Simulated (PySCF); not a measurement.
Ionisation energy of Sg⁹⁶⁺ by level of theory

Sg⁹⁶⁺ [Ne] (1S) → Sg⁹⁷⁺ [He] 2s2 2p5 (2P), as a difference of total energies. All numbers are calculated (PySCF 2.14, the spin-free X2C one-electron Hamiltonian (Gaussian nucleus), in an even-tempered Gaussian basis (17 s from 95 bohr⁻², ratio 2.2; 14 p from 120 bohr⁻², ratio 2.2; 5 d from 470 bohr⁻², ratio 2.4; 5 f from 700 bohr⁻², ratio 2.4; 4 g from 1100 bohr⁻², ratio 2.4)). Correlated levels: nothing frozen; virtual orbitals above 40 to 60 times the deepest correlated orbital energy dropped. The calculations carry no spin-orbit coupling.

```tsv
method	ionisation energy (eV)
UHF	36679.7
LDA	36667.8
PBE	36672.2
PBE0	36674.6
r2SCAN	36682.2
M06-2X	36674.2
TPSS	36672.9
MP2 (all electrons)	36682.0
SCS-MP2 (all electrons)	36681.8
```

**Question.** How much does correlation contribute at MP2 (all electrons)?

**Answer.** 36682.0 − (36679.7) = 2.3 eV, measured against UHF.

A first-order spin-orbit estimate (lowest level to lowest level, LS coupling) adds -2236.2 eV.

For this ion Breit and QED terms and the two-electron picture change, all absent here, outweigh the differences among the correlated methods.

For comparison: 34500 ± 400 eV (theoretical estimate listed by NIST; NIST Atomic Spectra Database, ionization energies).
